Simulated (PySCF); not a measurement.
Isomers of C5H8O2. The calculation used PBE0-D3(BJ)/def2-SVP geometry optimisation, gas phase in PySCF. One conformer each; no zero-point energy, no entropy. No frequencies were run at this level. Point groups hold within 0.08 Å.

Task: Order them by energy at this level, lowest first, and give relative energies in kcal/mol.
A. `[CH3:1]/[CH:2]=[C:3](\[CH3:4])[C:5](=[O:6])[OH:7]` with C2–C3–C5–O6 178°, C3–C5–O7–H 180° (tiglic acid)
B. `[CH2:1]=[CH:2][C:3](=[O:4])[O:5][CH2:6][CH3:7]` with C1–C2–C3–O4 0°, C2–C3–O5–C6 180°, C3–O5–C6–C7 180°
C. `[CH3:1][C:2](=[O:3])/[CH:4]=[C:5](/[CH3:6])[OH:7]` with C1–C2–C4–C5 -179°, C4–C5–O7–H 0°
D. `[O:1]=[C:2]1[CH2:3][CH2:4][CH2:5][CH2:6][O:7]1` with O1–C2–C3–C4 -162°, C2–C3–C4–C5 -45°, C3–C4–C5–C6 59°, C4–C5–C6–O7 -52° (delta-valerolactone)
E. `C1C2(CO1)COC2`

Result: D (0.0), C (3.1), A (3.7), B (18.1), E (64.9).

As drawn, the lowest has a C=O bond and a C(=O)–O unit, which the highest lacks; the highest has a four-membered ring and a quaternary carbon, which the lowest lacks. Neighbours under 2.5 kcal/mol apart (CC(=O)/C=C(/C)O and C/C=C(\C)C(=O)O) can change places with a better method, another conformer or zero-point energy.

| SMILES | E (Eh) | E rel (kcal/mol) | dipole (D) | point group | A, B, C (MHz) |
| --- | --- | --- | --- | --- | --- |
| O=C1CCCCO1 | -345.17441 | 0.0 | 4.64 | C1 | 4707, 2571, 1780 |
| CC(=O)/C=C(/C)O | -345.16940 | 3.1 | 2.93 | near Cs | 5922, 1733, 1363 |
| C/C=C(\C)C(=O)O | -345.16850 | 3.7 | 2.23 | – | 4528, 1906, 1364 |
| C=CC(=O)OCC | -345.14564 | 18.1 | 1.62 | Cs | 8267, 1366, 1190 |
| C1OCC12COC2 | -345.07106 | 64.9 | 0.00 | D2d | 6397, 1960, 1960 |

Task: How do the relative energies change in single points at PBE0/pcSseg-1 (no added dispersion term) on the same geometries?

Result: 
```json
{"SMILES": "O=C1CCCCO1", "PBE0-D3(BJ)/def2-SVP (kcal/mol)": "0.0", "PBE0/pcSseg-1 (kcal/mol)": "0.0", "shift": "0.0"}
{"SMILES": "CC(=O)/C=C(/C)O", "PBE0-D3(BJ)/def2-SVP (kcal/mol)": "3.1", "PBE0/pcSseg-1 (kcal/mol)": "1.8", "shift": "-1.3"}
{"SMILES": "C/C=C(\\C)C(=O)O", "PBE0-D3(BJ)/def2-SVP (kcal/mol)": "3.7", "PBE0/pcSseg-1 (kcal/mol)": "1.8", "shift": "-1.9"}
{"SMILES": "C=CC(=O)OCC", "PBE0-D3(BJ)/def2-SVP (kcal/mol)": "18.1", "PBE0/pcSseg-1 (kcal/mol)": "14.6", "shift": "-3.5"}
{"SMILES": "C1OCC12COC2", "PBE0-D3(BJ)/def2-SVP (kcal/mol)": "64.9", "PBE0/pcSseg-1 (kcal/mol)": "64.2", "shift": "-0.7"}
```

Each column counts from its own lowest isomer. The order is unchanged; the largest shift is 3.5 kcal/mol.

Task: As an exercise, what shares would exp(−E/RT) give at 500 K from these electronic energies alone (no entropy, no degeneracies)?

Result: RT = 0.994 kcal/mol: O=C1CCCCO1 93.8 %, CC(=O)/C=C(/C)O 3.9 %, C/C=C(\C)C(=O)O 2.2 %, C=CC(=O)OCC under 0.1 %, C1OCC12COC2 under 0.1 %.

Wall times with 15 atoms in the input: PBE0/pcSseg-1 NMR shielding (5 runs), 13 to 21 s each; PBE0-D3(BJ)/def2-SVP geometry optimisation (5 runs), 18 s to 1.9 min each. They ran on one thread of Arm Neoverse V1 (where recorded). The times give a sense of scale, and aren't a controlled comparison. Some hosts were shared, so the times are rough.
